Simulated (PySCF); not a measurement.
One of the candidates below gave these computed data.

All candidates are C5H5NO.

| technique | computed result |
| --- | --- |
| XPS | C1s 290.6, C1s 290.7, C1s 291.0, C1s 291.1, C1s 292.4, N1s 404.6, O1s 539.7 eV [ΔSCF SCAN, pcX-2 on the ionised atom, pcseg-1 elsewhere, spin-free X2C] |
| Rotational structure | rotational constants A, B, C: 5.906, 2.713, 1.859 GHz [GFN2-xTB] |
| UV, strongest line | among the 8 lowest singlet transitions: S7 at 7.23 eV (172 nm, f = 0.432) [TDDFT CAM-B3LYP/def2-SVPD] |
| Triplet | lowest triplet excitation (Tamm–Dancoff): 4.11 eV [TDA CAM-B3LYP/def2-SVPD] |
| UV, first state | lowest singlet excitation: 5.08 eV (244 nm, f = 0.004) [TDDFT CAM-B3LYP/def2-SVPD] |
| Dipole | 1.22 D [CAM-B3LYP/def2-SVPD] |
| Polarisability | 66.5 au [CAM-B3LYP/def2-SVPD] |

The electronic properties come from PySCF, for the isolated species, density fitting. Levels stand in brackets. One conformer (not necessarily the lowest) at the GFN2-xTB geometry, without solvent, vibrations or thermal averaging.

Question: Which candidate is it?
A. `[H]/N=C\c1ccco1`
B. `C=C=C=CC(N)=O`
C. `Oc1cccnc1`
D. `N#CC1=CCOC1`
E. `C=Nc1ccoc1`

Answer: C. It is `Oc1cccnc1`. Numbering: `[OH:1][c:2]1[cH:3][cH:4][cH:5][n:6][cH:7]1`. Its formula, C5H5NO, gives 4 degrees of unsaturation: 1 ring and 3 π bonds in the structure found (Kekulé form). The core levels belong to: C1s 290.6 eV, aromatic CH carbon [C4]; C1s 290.7 eV, aromatic CH carbon [C3]; C1s 291.0 eV, aromatic CH next to a ring nitrogen [C5]; C1s 291.1 eV, aromatic CH next to a ring nitrogen [C7]; C1s 292.4 eV, aromatic carbon bearing oxygen [C2]; N1s 404.6 eV, pyridine-type nitrogen [N6]; O1s 539.7 eV, phenol-type oxygen [O1]. The hole state at 292.4 eV has ⟨S²⟩ = 0.84 against 0.75, so that value is less sure. The optimised geometry has point group Cs and is an asymmetric top.

The others, at the same levels:
- `[H]/N=C\c1ccco1` fails: its computed lowest singlet excitation is 4.72 eV (263 nm, f = 0.003) (against 5.08 eV), lowest triplet excitation (Tamm–Dancoff) is 3.11 eV (against 4.11 eV) and strongest line among the 8 lowest singlet transitions is S2 at 5.06 eV (245 nm, f = 0.393) (against S7 at 7.23 eV).
- `C=Nc1ccoc1` fails: its computed lowest singlet excitation is 4.38 eV (283 nm, f = 0.041) (against 5.08 eV), lowest triplet excitation (Tamm–Dancoff) is 3.28 eV (against 4.11 eV) and strongest line among the 8 lowest singlet transitions is S5 at 6.49 eV (191 nm, f = 0.193) (against S7 at 7.23 eV).
- `N#CC1=CCOC1` fails: its computed core binding energies are C1s 291.3, C1s 292.0, C1s 292.3, C1s 292.9, C1s 292.9, N1s 404.9, O1s 538.9 eV, rotational constant A is 8.007 GHz (against 5.906 GHz) and smallest rotational constant is 1.537 GHz (against 1.859 GHz).
- `C=C=C=CC(N)=O` fails: its computed lowest singlet excitation is 3.74 eV (332 nm, f = 0.000) (against 5.08 eV), lowest triplet excitation (Tamm–Dancoff) is 2.55 eV (against 4.11 eV) and strongest line among the 8 lowest singlet transitions is S3 at 5.00 eV (248 nm, f = 0.423) (against S7 at 7.23 eV).

Each candidate is one conformer, not necessarily the lowest. Dipoles, sizes and rotational constants follow the conformer. The torsions of the flexible species, by atom-mapped SMILES:
- `[OH:1][c:2]1[cH:3][cH:4][cH:5][n:6][cH:7]1`: H–O1–C2–C3 180°
- `[H]/[N:1]=[CH:2]\[c:3]1[cH:4][cH:5][cH:6][o:7]1`: N1–C2–C3–C4 0°
- `[CH2:1]=[N:2][c:3]1[cH:4][cH:5][o:6][cH:7]1`: C1–N2–C3–C4 -149°
- `[CH2:1]=[C:2]=[C:3]=[CH:4][C:5]([NH2:6])=[O:7]`: C3–C4–C5–N6 0°, H–N6–C5–C4 180°, H–N6–C5–C4 0°

Time and hardware: 7 timed runs behind this (inputs of 12 atoms) needed 27 s to 2.5 min of wall time each (median 30 s), on one thread of Arm Neoverse N1 (where recorded). Among them: TDDFT CAM-B3LYP/def2-SVPD (4 runs), 27 to 30 s each; TDDFT B3LYP/def2-SVPD, 39 s. Each time covers all that its run computed. Some hosts were shared with other jobs.
